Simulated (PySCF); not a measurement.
Molecule: `[GeH3][c]1ccco1`, C4H6GeO.

Atoms are numbered as in `[GeH3:1][c:2]1[cH:3][cH:4][cH:5][o:6]1`. Each H is labelled by its parent atom.

Geometry PBE0-D3(BJ)/def2-SVP throughout; GIAO in PySCF 2.14.0 with density-fitted response routines, gas phase, one conformer, non-relativistic; equivalent atoms averaged; basis pcSseg-1.

For orientation, BLYP gives these shifts δ (against GeMe4, TMS, H2O at the same level): Ge1 -280.4, C5 149.7, C3 125.9, C4 114.0, O6 332.8, H(C5) 7.50, H(C3) 6.66, H(C4) 6.34, H(Ge1) 4.44 ppm.

A run gave: Ge1 -251.6, C5 149.2, C3 125.8, C4 113.0, O6 315.7, H(C5) 7.65, H(C3) 6.85, H(C4) 6.48, H(Ge1) 4.40 ppm (shifts δ (against GeMe4, TMS, H2O at the same level)).

Question: Which functional was used in that run?
A. CAM-B3LYP
B. BHandHLYP
C. LDA
D. B97-2

Answer: D. C5 tells them apart best: B97-2 gives 149.2, BHandHLYP gives 156.0, CAM-B3LYP gives 156.2, LDA gives 154.5 ppm.

Cost: 5 timed runs behind this (inputs of 12 atoms) took 15 to 23 s of wall time each (median 19 s), on one thread (processor not recorded). Among them: BHandHLYP/pcSseg-1 NMR shielding, 15 s; BLYP/pcSseg-1 NMR shielding, 23 s. This isn't a like-for-like benchmark.
